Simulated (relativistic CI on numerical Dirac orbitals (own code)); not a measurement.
**Slater and spin-orbit integrals, No LXXXIX**

Computed by Dirac-Coulomb-Breit CI, separate exchange-only KLI orbitals for each configuration, model QED (radiative potential, 1s self-energy scaled to tabulated hydrogen-like ionisation energies), unscaled Slater integrals (own radial code, finite nucleus).

Slater integrals F^k, G^k are unscaled and averaged over j, outside the closed core [Ne]; ζ comes from projecting the Hamiltonian with its Breit term on Σ l·s of the shell.

- 3s2.3p2: F^2(3p,3p) = 787760, ζ(3p) = 9.6482e+06 cm⁻¹; <r>(3p) = 0.1203, <r^2>(3p) = 0.01695 (bohr units).
- 3s2.3p.3d: ζ(3p) = 9.6474e+06, F^2(3p,3d) = 805620, G^1(3p,3d) = 840250, G^3(3p,3d) = 563820, ζ(3d) = 1.1464e+06 cm⁻¹; <r>(3p) = 0.1203, <r^2>(3p) = 0.01696, <r>(3d) = 0.1095, <r^2>(3d) = 0.01383 (bohr units).
- 3s.3p3: F^2(3p,3p) = 787660, G^1(3s,3p) = 1.0261e+06, ζ(3p) = 9.6501e+06 cm⁻¹; <r>(3s) = 0.1177, <r^2>(3s) = 0.016, <r>(3p) = 0.1203, <r^2>(3p) = 0.01695 (bohr units).

Averages of the first 10 configurations, taken without configuration mixing, which lowers the lowest level and can move excited configurations by several eV; other configurations of the list can lie among them:

```json
{"Configuration": "3s2.3p2", "Parity": "even", "States": "15", "Average energy above the lowest level (eV)": "2384.7"}
{"Configuration": "3s2.3p.3d", "Parity": "odd", "States": "60", "Average energy above the lowest level (eV)": "3541.4"}
{"Configuration": "3s.3p3", "Parity": "odd", "States": "40", "Average energy above the lowest level (eV)": "3882.5"}
{"Configuration": "3s2.3d2", "Parity": "even", "States": "45", "Average energy above the lowest level (eV)": "4711.6"}
{"Configuration": "3p4", "Parity": "even", "States": "15", "Average energy above the lowest level (eV)": "5416.4"}
{"Configuration": "3s.3p2.3d", "Parity": "even", "States": "300", "Average energy above the lowest level (eV)": "5023.5"}
{"Configuration": "3p2.3d2", "Parity": "even", "States": "675", "Average energy above the lowest level (eV)": "7680.5"}
{"Configuration": "3s.3p.3d2", "Parity": "odd", "States": "540", "Average energy above the lowest level (eV)": "6178.0"}
{"Configuration": "3p3.3d", "Parity": "odd", "States": "200", "Average energy above the lowest level (eV)": "6541.7"}
{"Configuration": "3s2.3d.4s", "Parity": "even", "States": "20", "Average energy above the lowest level (eV)": "9206.5"}
```

The run behind this needed 0.51 s on one thread (processor not recorded).
